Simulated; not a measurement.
A set of 12 reactions (ligand exchange), with CCSD(T)/CBS values in kJ/mol:

```json
{"reaction": "`N[SiH2]O[Si](N)(F)F` + H–F → `N[SiH2]F` + `N[Si](O)(F)F`", "ΔE": "-25.5"}
{"reaction": "`F[SiH](Cl)I` + `[OH][GeH3]` → `F[SiH](Cl)[O][GeH3]` + HI", "ΔE": "-59.1"}
{"reaction": "`[GeH3][NH]C1=C[SiH2]1` + `CC(O)=S` → `CC(=S)[O][GeH3]` + `NC1=C[SiH2]1`", "ΔE": "14.5"}
{"reaction": "`BC1=CC1` + `CNBN` → `BNBNC` + `C1=CC1`", "ΔE": "-61.0"}
{"reaction": "`C=CN(C)[SiH2]Cl` + `BN` → `BN[SiH2]Cl` + `C=CNC`", "ΔE": "24.1"}
{"reaction": "`B[NH][GeH3]` + `NC=O` → `O=C[NH][GeH3]` + `BN`", "ΔE": "-17.7"}
{"reaction": "`[GeH3][NH]C1=C[SiH2]1` + `NBS` → `NB[S][GeH3]` + `NC1=C[SiH2]1`", "ΔE": "-33.3"}
{"reaction": "`[CH3][SnH2][BH][SiH3]` + `OB(F)F` → `FB(F)O[SiH3]` + `[BH2][SnH2][CH3]`", "ΔE": "-91.6"}
{"reaction": "`[SiH3][SiH2][GaH2]` + PH₃ → `[PH2][GaH2]` + `[SiH3][SiH3]`", "ΔE": "-25.3"}
{"reaction": "`S[SiH2]BCCl` + H₂Te → `S[SiH2][TeH]` + `BCCl`", "ΔE": "-60.2"}
{"reaction": "`S[CH2][GaH2]` + `PP` → `P[PH][GaH2]` + CH₃SH", "ΔE": "-49.8"}
{"reaction": "`[F][Sn][O][SiH3]` + `SS` → `[SiH3]SS` + `[OH][Sn][F]`", "ΔE": "54.8"}
```

Calculated with an electronic-structure code (gas phase, PBE0-D4/def2-TZVP geometries, no zero-point term in ΔE). CCSD(T)/CBS adds triple-zeta CCSD(T) − MP2 to the extrapolated MP2 energy (def2 sets, frozen cores). This one scheme is used for every species. Functionals use def2-TZVPP. B3LYP here is the variant with VWN-RPA as its local correlation; programs differ in this. Elements past krypton have def2 core potentials. For Ga, Ge, I, Sn, Te outer-core shells are correlated without core-valence functions, which leaves a few kJ/mol of doubt a bond. Scalar relativity is left out up to krypton. One conformer a species, not always the lowest. Close contacts that the SMILES don't draw, and that count in the energies: Cl···B 2.14 Å in `S[SiH2]BCCl`; Ga···S 2.62 Å in `S[CH2][GaH2]`.

Give the mean, mean absolute and largest difference (level minus CCSD(T)/CBS, kJ/mol) for: PBE-D4, r2SCAN-D4, PBE0-D4, B3LYP-D4, PBE, PBE0, HF/def2-TZVPP, SCS-MP2/def2-TZVPP, CCSD/def2-TZVPP, CCSD(T)/def2-TZVPP, HF/def2-QZVPP, MP2/def2-QZVPP, SCS-MP2/def2-QZVPP, HF/CBS(def2). (Estimate.)

Computed: 
```tsv
level	mean	mean absolute	largest
PBE-D4	3.2	8.9	23.8
r2SCAN-D4	0.0	4.5	12.5
PBE0-D4	1.4	6.0	15.0
B3LYP-D4	-1.1	2.0	-5.7
PBE	1.6	9.7	21.1
PBE0	0.0	6.6	12.4
HF/def2-TZVPP	-10.1	15.2	-32.1
SCS-MP2/def2-TZVPP	-1.4	3.9	-13.3
CCSD/def2-TZVPP	-0.8	4.0	-12.6
CCSD(T)/def2-TZVPP	0.6	2.8	-9.6
HF/def2-QZVPP	-10.5	15.7	-34.4
MP2/def2-QZVPP	-0.1	3.0	8.3
SCS-MP2/def2-QZVPP	-1.9	3.7	-13.6
HF/CBS(def2)	-10.5	15.8	-34.8
```

The largest T1 diagnostic in the set is 0.018, for `[OH][Sn][F]` (customary mark 0.02).

CCSD(T)/CBS is a level of theory with its own doubt, and the functionals carry their triple-zeta basis error, so these figures describe this set and don't rank the functionals.

Wall times of runs on species here (2 to 14 atoms): PBE-D4/def2-TZVPP single point (45 runs), 0.2 to 12 s each on 2 to 4 threads, plus one NVIDIA H100 GPU for one of the runs; r2SCAN-D4/def2-TZVPP single point (45 runs), 0.5 to 20 s each on 2 to 4 threads, plus one NVIDIA H100 GPU for one of the runs; CCSD(T)/def2-QZVPP single point (12 runs), 0.75 to 86 s each on 2 to 4 threads, plus one NVIDIA H100 GPU for one of the runs; PBE0-D4/def2-TZVP vibrational analysis (41 runs), 1.2 s to 4.2 min each on 2 to 4 threads, plus one NVIDIA H100 GPU for one of the runs. They ran on various AMD EPYC, Arm Neoverse and Intel Xeon processors (where recorded). Some hosts and some GPUs were shared, so the times are rough. The program was a development build.
